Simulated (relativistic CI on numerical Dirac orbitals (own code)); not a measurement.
Radial parameters of Sg92+

Calculated at this level of theory: Dirac-Coulomb-Breit CI, separate exchange-only KLI orbitals for each configuration, model QED, unscaled Slater integrals (own radial code, finite nucleus).

Slater integrals F^k, G^k are unscaled and averaged over j, outside the closed core [Ne]; ζ comes from projecting the Hamiltonian with its Breit term on Σ l·s of the shell.

- 3s2 3p2: F^2(3p,3p) = 824290, ζ(3p) = 1.1887e+07 cm⁻¹; <r>(3p) = 0.1142, <r^2>(3p) = 0.01532 (bohr units).
- 3s2 3p 3d: ζ(3p) = 1.1887e+07, F^2(3p,3d) = 845390, G^1(3p,3d) = 884760, G^3(3p,3d) = 592190, ζ(3d) = 1.3656e+06 cm⁻¹; <r>(3p) = 0.1142, <r^2>(3p) = 0.01532, <r>(3d) = 0.1046, <r^2>(3d) = 0.01263 (bohr units).
- 3s 3p3: F^2(3p,3p) = 824200, G^1(3s,3p) = 1.077e+06, ζ(3p) = 1.189e+07 cm⁻¹; <r>(3s) = 0.1107, <r^2>(3s) = 0.01418, <r>(3p) = 0.1142, <r^2>(3p) = 0.01532 (bohr units).

Averages of the first 10 configurations, taken without configuration mixing, which lowers the lowest level and can move excited configurations by several eV; other configurations of the list can lie among them:

| Configuration | Parity | States | Average energy above the lowest level (eV) |
| --- | --- | --- | --- |
| 3s2 3p2 | even | 15 | 2937.9 |
| 3s2 3p 3d | odd | 60 | 4291.7 |
| 3s 3p3 | odd | 40 | 4731.0 |
| 3s2 3d2 | even | 45 | 5659.7 |
| 3p4 | even | 15 | 6562.3 |
| 3s 3p2 3d | even | 300 | 6068.3 |
| 3p2 3d2 | even | 675 | 9218.0 |
| 3s 3p 3d2 | odd | 540 | 7419.7 |
| 3p3 3d | odd | 200 | 7883.1 |
| 3s2 3d 4s | even | 20 | 10465.9 |

Timing: the calculation behind this needed 0.51 s of wall time on one thread (processor not recorded).
